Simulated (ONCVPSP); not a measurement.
# Zr (Z = 40) ONCV: all-electron and pseudo phase curves

Zr (Z = 40), optimised norm-conserving Vanderbilt (ONCV), made with ONCVPSP 4.0.1 (LDA (Perdew-Wang 92), non-relativistic). Core [Ar] 3d10 4s2, reference 4p6 4d2 5s1 (charge +1). Waves: 5s: rc 2.65 bohr, ncon 4, nbas 7, qcut 2.5 1/bohr, 2 projectors, debl 0.4 Ha; 4p: rc 2.30 bohr, ncon 4, nbas 7, qcut 6.3 1/bohr, 2 projectors, debl 1.1 Ha; 4d: rc 2.85 bohr, ncon 4, nbas 8, qcut 6.7 1/bohr, 2 projectors, debl 3.9 Ha. Local part: polynomial inside 2.15 bohr (lpopt 1, dvloc0 0 Ha). Core correction: Teter function, fcfact 2.25, rcfact 1.6.

In the p channel the program set the typed energies aside and used -1.432, 0.250 Ha.

The phase is arctan(r·R′/R) of the radial function R(r), unwrapped; energies in Ha, scanned from -3 to 5 Ha. A pole is an energy at which the radial function vanishes at the test radius. The pseudo phase is shifted by a multiple of π to meet the all-electron one at the reference energy, and phase errors are pseudo minus all-electron; the curves can meet again beyond the range given. Levels narrower than the energy grid can be missing from the lists of poles.

Task: For each channel, where are the poles, and over which energies does the pseudopotential scatter like the atom?

Result:

| channel | radius (bohr) | reference energy (Ha) | poles, all-electron | poles, pseudo | unbroken range about the reference energy with phases within 0.05 rad | phase error 1 Ha above the reference energy (rad) |
| --- | --- | --- | --- | --- | --- | --- |
| s | 2.70 | -0.37 | -2.13, 1.20 | 0.67, 1.54 | -1.8 to 0.6 | -0.053 |
| p | 2.33 | -1.43 | -1.24, 3.00 | -1.24, 2.94 | below 4.5 | -0.000 |
| d | 2.90 | -0.39 | -0.17, 2.24 | -0.17, 2.26 | below 0.5 | +0.075 |

Note: ghosts flagged at negative energy: s at -163.2 eV; GHOST(+) flagged for s at 19.7 eV. A true bound ghost makes a file unfit for plane-wave use.

Phases in the d channel:

| E (Ha) | all-electron | pseudo |
| --- | --- | --- |
| -2.98 | 1.395 | 1.395 |
| -2.54 | 1.375 | 1.375 |
| -2.10 | 1.346 | 1.346 |
| -1.66 | 1.300 | 1.300 |
| -1.22 | 1.209 | 1.210 |
| -0.78 | 0.878 | 0.880 |
| -0.34 | -1.311 | -1.311 |
| 0.10 | -1.793 | -1.788 |
| 0.54 | -2.476 | -2.426 |
| 0.98 | -4.191 | -4.157 |
| 1.42 | -4.532 | -4.523 |
| 1.86 | -4.649 | -4.644 |
| 2.30 | -4.721 | -4.718 |
| 2.74 | -4.789 | -4.787 |
| 3.18 | -4.892 | -4.891 |
| 3.62 | -5.226 | -5.225 |
| 4.06 | -7.184 | -7.165 |
| 4.50 | -7.638 | -7.628 |
| 4.94 | -7.744 | -7.736 |

Timing: the ONCVPSP run behind this took 3.8 s (wall time) on one thread (processor not recorded). Command: `oncvpspnr.x < Zr.dat > Zr.out`.
